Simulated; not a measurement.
Calculated with an electronic-structure code (gas phase, PBE0-D4/def2-TZVP geometries, no zero-point term in ΔE). CCSD(T)/CBS adds triple-zeta CCSD(T) − MP2 to the extrapolated MP2 energy (def2 sets, frozen cores). This one scheme is used for every species. DFT in def2-TZVPP. One conformer a species, not always the lowest.

Consider the ligand exchange at a B–C bond: `BCB(B)F` + H₂S → `BS` + `BB(C)F`.

| species | PBE-D4 energy (Eh) |
| --- | --- |
| `BCB(B)F` | -215.89945 |
| H₂S | -399.22838 |
| `BS` | -424.65436 |
| `BB(C)F` | -190.50723 |

Question: Work out ΔE.

Answer: ΔE = (-424.65436) + (-190.50723) − (-215.89945) − (-399.22838) = -0.03376 Eh = -88.6 kJ/mol. CCSD(T)/CBS gives -83.5 kJ/mol.

Largest T1 diagnostic among the species: 0.015.

At CCSD(T), def2-SVP lies −7.4 kJ/mol from the extrapolated value and def2-TZVPP −0.6 kJ/mol. Leaving LDA and LC-ωPBE aside and taking each functional with its dispersion term where it has one, the values, not all of them listed here, spread over 5.5 kJ/mol, from PBE-D4 to ωB97M-V.

Wall times of runs on species here: PBE0-D4/def2-TZVP vibrational analysis (4 runs), 2.9 s to 3.6 min each. They ran on 2 threads of various AMD EPYC and Arm Neoverse processors (where recorded). Some shared hosts; development build.
